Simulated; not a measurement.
Correlation energies from several functionals, in hartree. Species: Ne [Ne]; Rb+ [Kr]; Ag [Kr] 4d10 5s1; Ra2+ [Rn]; Ca [Ar] 4s2. All-electron calculation, non-relativistic Kohn-Sham, PBE, spin-polarised, spherical densities, point nucleus. Program: a radial shooting solver on a logarithmic mesh with Libxc functionals. Every spin shell is full or empty, so the densities are truly spherical. Functionals are evaluated on that one density, not self-consistently.

| functional | Ne | Rb+ | Ag | Ra2+ | Ca |
|---|---|---|---|---|---|
| PW92 | -0.74030 | -3.3266 | -4.4414 | -9.1254 | -1.5764 |
| Wigner | -0.51481 | -1.9186 | -2.4918 | -4.6659 | -1.0191 |
| PBE | -0.34699 | -1.7920 | -2.4726 | -5.3955 | -0.77391 |
| PBEsol | -0.40839 | -2.0453 | -2.8002 | -6.0316 | -0.90015 |
| LYP | -0.38302 | -1.7731 | -2.3649 | -4.7184 | -0.83229 |
| PW91 | -0.37838 | -1.9436 | -2.6706 | -5.7867 | -0.84681 |
| AM05 | -0.66533 | -3.0765 | -4.1330 | -8.6126 | -1.4325 |
| OP (B88) | -0.37738 | -1.7160 | -2.2945 | -4.6355 | -0.79641 |
| revTPSS | -0.36123 | -1.8217 | -2.5046 | -5.4366 | -0.79925 |
| SCAN | -0.34404 | -1.7836 | -2.4758 | -5.4160 | -0.77301 |
| B95 | -0.38777 | -2.1578 | -2.9952 | -6.7282 | -0.91181 |

Timing: 5 timed runs behind this took 0.09 to 0.29 s of wall time each (median 0.16 s), on one thread (processor not recorded).
